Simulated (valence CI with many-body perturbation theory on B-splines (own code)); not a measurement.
Results of a calculation; reference values are marked as such.
Run record, Bk²⁶⁺

The program does CI of the valence electrons with many-body perturbation theory for a frozen closed Dirac-Fock core.

Command, and the settings that its task file holds:

```sh
python run_cv.py task.json out
```

```
atom Bk  Z=97  mass_number=247  rms_radius_fm=5.8153
core [Xe] 4f14
valence 5d4
avg = 1
basis = S
breit = 1
cap = 10000
capref = 1200
cscale = 1
de = 0.0
dress = 0
eps = 2e-08
extrap = 1
h = 0.27
hh = 1
l2 = 3
lcore = 6
maxit = 60
n2 = 5
natural = 1
nlev = 20
nno = [3, 3, 3, 3, 1]
nroot = 26
nsp = [3, 3, 2, 2, 0]
pt2 = 1
qed = 1
rpa = 1
s1 = 1
s2 = 1
s3 = 1
screen = 1
tol = 2e-05
whole = 1
```

What became of the run, and why?

It gave no result: the electrons of core and valence do not add up to the charge. The program said: "core and valence hold 72 electrons, the ion has 71".
